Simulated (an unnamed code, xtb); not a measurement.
One start, two levels: Ga(Me)2(NH2) (intended: SMILES [CH3][Ga]([CH3])[NH2]), torsions set: C2-Ga1-C6-H7 = 180 deg, C2-Ga1-N10-H11 = 120 deg.

```xyz
12

Ga     0.0379     0.1190    -0.0287
C      1.3661    -1.3200     0.5213
H      2.1159    -1.4738    -0.2586
H      0.8656    -2.2730     0.7056
H      1.8905    -1.0239     1.4325
C     -1.9657    -0.0842    -0.3109
H     -2.4126     0.8686    -0.6040
H     -2.4533    -0.4142     0.6094
H     -2.1809    -0.8107    -1.0985
N      0.7200     1.7997    -0.2521
H      0.6889     2.3288    -1.1150
H      1.3276     2.2839     0.3989
```
Charge 0, spin multiplicity 1.

With GFN2-xTB in xtb the first stationary point (very flat minimum (lowest mode 4 cm⁻¹; its symmetry is not resolved)) lies 3.30 kcal/mol below the start; the intended bonds are there; point group C1.

Task: What does PBE0/def2-TZVP, restricted (unnamed code) give from the same start?

Result: The same connectivity: the first stationary point (minimum) lies 9.68 kcal/mol below the start; the intended bonds are there; point group C2v.
Bond lengths (Å): Ga1–C2 1.968, Ga1–C6 1.968, Ga1–N10 1.825, C2–H3 1.093, C2–H4 1.093, C2–H5 1.091, C6–H7 1.091, C6–H8 1.093, C6–H9 1.093, N10–H11 1.006, N10–H12 1.006; angles (°): C2–Ga1–C6 126.1, C2–Ga1–N10 116.9, C6–Ga1–N10 117.0, Ga1–C2–H3 110.6, Ga1–C2–H4 110.6, Ga1–C2–H5 111.8, H3–C2–H4 107.1, H3–C2–H5 108.3, H4–C2–H5 108.3, Ga1–C6–H7 111.8, Ga1–C6–H8 110.6, Ga1–C6–H9 110.7, H7–C6–H8 108.3, H7–C6–H9 108.3 (the first ones only).  Bonds are judged by distance (1.2 times the sum of covalent radii, 1.32 for bridging hydrogen, 1.5 where pieces are held stiffly; atoms across a flat four-ring of two O, N, S or halogen bridges, and doubly bridged s-block atoms, are not joined).
